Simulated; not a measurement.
Compare A (`C[SiH](C)[SnH3]`) with its isomer B (`CC[SiH2][SnH3]`).

Computed with an electronic-structure code on PBE0-D4/def2-TZVP structures; ΔE is electronic, products minus reactants. CCSD(T)/CBS adds triple-zeta CCSD(T) − MP2 to the extrapolated MP2 energy (def2 sets, frozen cores). Functionals use def2-TZVPP. B3LYP here is the variant with VWN-RPA as its local correlation; programs differ in this. Elements past krypton have def2 core potentials. For Sn outer-core shells are correlated without core-valence functions, which leaves a few kJ/mol of doubt a bond. One conformer a species, not always the lowest.

A:

Z-matrix (Å, degrees):
```
C
Si 1 1.876
H 1 1.092 2 111.2
H 1 1.094 2 110.5 3 120.0
H 1 1.093 2 110.9 3 -120.3
C 2 1.876 1 111.0 3 -178.5
Sn 2 2.567 1 110.1 3 59.3
H 2 1.493 1 109.1 3 -58.3
H 6 1.092 2 111.2 1 178.6
H 6 1.093 2 110.9 1 -61.2
H 6 1.094 2 110.5 1 58.6
H 7 1.711 2 112.1 1 -179.9
H 7 1.713 2 111.2 1 60.4
H 7 1.711 2 112.1 1 -59.2
```

B:

Z-matrix (Å, degrees):
```
C
C 1 1.525
H 1 1.093 2 111.6
H 1 1.093 2 111.4 3 -119.8
H 1 1.093 2 111.5 3 120.1
Si 2 1.883 1 113.7 3 61.2
H 2 1.096 1 110.4 3 -177.8
H 2 1.095 1 110.6 3 -60.7
Sn 6 2.564 2 111.6 1 -59.6
H 6 1.491 2 110.0 1 60.6
H 6 1.490 2 110.5 1 179.5
H 9 1.711 6 110.9 2 -55.8
H 9 1.709 6 111.6 2 -175.8
H 9 1.710 6 111.8 2 63.8
```

Which is lower in electronic energy at CCSD(T)/CBS, and by how much? (Estimate.)

The calculation gave: A, by 50.6 kJ/mol.

Give E(B) − E(A) in kJ/mol with CCSD/def2-TZVPP, PBE0-D4, B2PLYP, CCSD(T)/def2-TZVPP, r2SCAN-D4, PBE-D4, B3LYP-D4. (Best estimate.)

The program gave: CCSD/def2-TZVPP 48.4, PBE0-D4 50.4, B2PLYP 50.9, CCSD(T)/def2-TZVPP 48.7, r2SCAN-D4 54.0, PBE-D4 50.4, B3LYP-D4 50.2. None reverses the order clearly.

Largest T1 diagnostic: 0.012.

Wall times of runs on species here (14 atoms): PBE0-D4/def2-TZVPP single point (2 runs), 1.4 to 1.6 s each; B3LYP-D4/def2-TZVPP single point (2 runs), 1.8 to 1.9 s each; PBE-D4/def2-TZVPP single point (2 runs), 1.7 to 2.1 s each; r2SCAN-D4/def2-TZVPP single point (2 runs), 2 to 2.1 s each; CCSD(T)/def2-TZVPP single point (2 runs), 3.4 to 3.7 s each; PBE0-D4/def2-TZVP relaxation (2 runs), 8 to 16 s each. They ran on one NVIDIA H100 GPU, with 2 threads of AMD EPYC 7R13. The hosts and some GPUs were shared, so the times are rough. The program was a development build.
